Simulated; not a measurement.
Values are calculated unless marked as measured or tabulated.
Neutral flerovium inside a hard spherical wall (all orbitals vanish at R), configuration held at [Rn] 5f14 6d10 7s2 7p2 and not refilled when levels cross. Code: a radial shooting solver on a logarithmic mesh with Libxc functionals. Model: scalar-relativistic Kohn-Sham, r2SCAN, spin-polarised, spherical densities, finite nucleus; open shells are filled with parallel spins first (spin-orbit coupling, left out, can overturn this in heavy ions); meta-GGA in the generalised Kohn-Sham scheme; Fermi nuclear charge, rms radius 6.1 fm (estimated from 0.836 A^(1/3) + 0.57 fm). Eigenvalues in eV for spin up, with the zero of energy where the potential of the charges vanishes at infinity; a dash marks a level that is unbound or too diffuse for the functional's potential to be trusted. A positive occupied level is held by the wall or, in an anion where self-interaction has pushed it up, behind a barrier. The pressure on the wall is -dE/dV.

R (bohr)  E (hartree)  kinetic (hartree)    e(6p)    e(6d)    e(7s)   e(7p)  e(7d, empty)  e(6f, empty)  pressure (GPa)
free      -49237.3133          66244.503  -79.158  -17.661  -16.318  -3.859             -             -               0
20        -49237.3133          66244.503  -79.158  -17.661  -16.318  -3.859             -             -        < 0.0001
12        -49237.3132          66244.504  -79.146  -17.648  -16.307  -3.850         1.760         3.795         0.00190
7         -49237.2933          66244.625  -78.416  -16.945  -15.721  -3.155         5.406         9.457           0.994
3.5       -49235.9179          66251.455  -67.976   -7.457   -5.910  14.379        41.398        32.290             431
2.5       -49228.6113          66283.426  -45.148   16.535   28.155  68.523        121.46        72.377            6760
1.5       -49133.0589          66635.251   88.821   190.38   332.33  464.40        590.51        311.24          327000

Time and hardware: 7 timed runs behind this needed 0.32 to 0.36 s of wall time each (median 0.35 s), on one thread (processor not recorded).
